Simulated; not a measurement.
Al(NCO)3 (AlC₃N₃O₃). Total charge 0; singlet. Geometry PBE0-D4/def2-SVP; atoms count from 1.

| atom | x (Å) | y (Å) | z (Å) |
| --- | --- | --- | --- |
| Al1 | -0.002 | -0.002 | 0.000 |
| N2 | 0.257 | 0.531 | -1.652 |
| C3 | 0.436 | 0.896 | -2.783 |
| O4 | 0.610 | 1.249 | -3.880 |
| N5 | -0.244 | 1.180 | 1.275 |
| C6 | -0.408 | 1.994 | 2.144 |
| O7 | -0.568 | 2.783 | 2.987 |
| N8 | -0.018 | -1.716 | 0.378 |
| C9 | -0.027 | -2.889 | 0.639 |
| O10 | -0.036 | -4.027 | 0.892 |

(1) Estimate the Mulliken populations from the PBE0/def2-TZVP orbitals of the program.

(2) And the Mayer bond orders between heavy atoms (over 0.3)?

## Answers

(1) 
| atom | charge (e) |
| --- | --- |
| Al1 | 0.45 |
| N2 | -0.27 |
| C3 | 0.33 |
| O4 | -0.21 |
| N5 | -0.27 |
| C6 | 0.33 |
| O7 | -0.21 |
| N8 | -0.27 |
| C9 | 0.33 |
| O10 | -0.21 |
Mulliken values depend strongly on the basis.

(2) Al1–N2 1.15 (1.76 Å); Al1–N5 1.15 (1.76 Å); Al1–N8 1.15 (1.76 Å); N2–C3 1.91 (1.20 Å); C3–O4 2.12 (1.17 Å); N5–C6 1.91 (1.20 Å); C6–O7 2.12 (1.17 Å); N8–C9 1.91 (1.20 Å); C9–O10 2.12 (1.17 Å).
